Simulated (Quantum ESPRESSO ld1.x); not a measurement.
Values are calculated unless marked as measured or tabulated.
Input file for ld1.x (Quantum ESPRESSO 7.5):

```
 &input
    zed=87.0,
    iswitch=1,
    rel=0,
    dft='SLA-VWN',
    config='[Ar] 3d4',
    prefix='ld1',
    max_out_wfc=37,
    file_charge='ld1.rho',
 /
```

Command: `OMP_NUM_THREADS=1 ld1.x < ld1.in > ld1.out`

Output:

```
     Program LD1 v.7.5 starts

     --------------------------- All-electron run ----------------------------

     atomic number is 87.00
     dft =SLA-VWN   lsd =0 sic =0 latt =0  beta=0.20 tr2=1.0E-14
     Exchange-correlation= SLA-VWN
                           (   1   2   0   0   0   0   0)
     mesh =2009 r(mesh) =  99.29467 a.u. xmin = -7.00 dx = 0.00800
     1 Ry =  13.60569312 eV

     n l     nl                  e(Ry)          e(Ha)          e(eV)
     1 0     1S 1( 2.00)     -6915.1750     -3457.5875    -94085.7484
     2 0     2S 1( 2.00)     -1462.0547      -731.0274    -19892.2679
     2 1     2P 1( 6.00)     -1426.4029      -713.2015    -19407.2005
     3 0     3S 1( 2.00)      -575.7143      -287.8571     -7832.9916
     3 1     3P 1( 6.00)      -560.5721      -280.2860     -7626.9717
     3 2     3D 1( 4.00)      -534.9593      -267.4797     -7278.4926

     final scf error:  3.2E-15 reached in  26 iterations

     Etot =  -36205.783008 Ry,  -18102.891504 Ha, -492604.772888 eV

     Ekin =   36201.121747 Ry,   18100.560874 Ha,  492541.353199 eV
     Encl =  -76363.659384 Ry,  -38181.829692 Ha,-1038980.515325 eV
     Eh   =    4376.603614 Ry,    2188.301807 Ha,   59546.725695 eV
     Exc  =    -419.848986 Ry,    -209.924493 Ha,   -5712.336457 eV

     normalization and overlap integrals

     s(1S/1S) =  1.000000  <r> =   0.0174  <r2> =    0.0004  r(max) =   0.0116
     s(1S/2S) = -0.000000
     s(1S/3S) =  0.000000
     s(2S/2S) =  1.000000  <r> =   0.0725  <r2> =    0.0061  r(max) =   0.0622
     s(2S/3S) =  0.000000
     s(2P/2P) =  1.000000  <r> =   0.0611  <r2> =    0.0045  r(max) =   0.0481
     s(2P/3P) = -0.000000
     s(3S/3S) =  1.000000  <r> =   0.1732  <r2> =    0.0341  r(max) =   0.1650
     s(3P/3P) =  1.000000  <r> =   0.1634  <r2> =    0.0308  r(max) =   0.1535
     s(3D/3D) =  1.000000  <r> =   0.1406  <r2> =    0.0228  r(max) =   0.1188

     ------------------------ End of All-electron run ------------------------
```

Run on one thread of a shared host, so times are rough (Intel(R) Xeon(R) Processor @ 2.60GHz): 0.45 s of CPU time, 1.1 s wall, 26 iterations on 2009 mesh points.
